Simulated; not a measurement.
Start from `CO[Si](C)(N)Cl` and change one atom or group to get `CO[Si](C)(O)Cl`.

PBE0-D4/def2-TZVP geometries, multiplicity 1. Each molecule was computed in one conformer, which needn't be the lowest.

| property | `CO[Si](C)(N)Cl` |
| --- | --- |
| LUMO energy (ωB97M-V/def2-TZVPP) / eV | 2.20 |
| LUMO energy (PBE/def2-TZVPP) / eV | 0.01 |
| HOMO energy (ωB97M-V/def2-TZVPP) / eV | -10.07 |
| HOMO–LUMO gap (PBE0/def2-TZVPP) / eV | 8.50 |
| HOMO–LUMO gap (PBE/def2-TZVPP) / eV | 6.21 |
| HOMO–LUMO gap (ωB97M-V/def2-TZVPP) / eV | 12.28 |

Problem. Give the same properties after the change, and the shifts. (Best estimate.)

Solution. Computed: 
| property | `CO[Si](C)(O)Cl` | shift |
| --- | --- | --- |
| LUMO energy (ωB97M-V/def2-TZVPP) / eV | 2.32 | 0.12 |
| LUMO energy (PBE/def2-TZVPP) / eV | -0.02 | -0.03 |
| HOMO energy (ωB97M-V/def2-TZVPP) / eV | -10.83 | -0.76 |
| HOMO–LUMO gap (PBE0/def2-TZVPP) / eV | 9.32 | 0.82 |
| HOMO–LUMO gap (PBE/def2-TZVPP) / eV | 6.87 | 0.66 |
| HOMO–LUMO gap (ωB97M-V/def2-TZVPP) / eV | 13.15 | 0.87 |

Positive LUMOs are unbound, so they and the gaps depend on the basis.

Wall times of runs on species here (13 to 14 atoms): PBE0-D4/def2-TZVPP single point (2 runs), 2.5 to 3.6 s each; PBE0-D4/def2-TZVP relaxation (2 runs), 41 to 44 s each. They ran on one NVIDIA H100 GPU, with 2 threads of AMD EPYC 7R13. The hosts and some GPUs were shared, so the times are rough. The program was a development build.
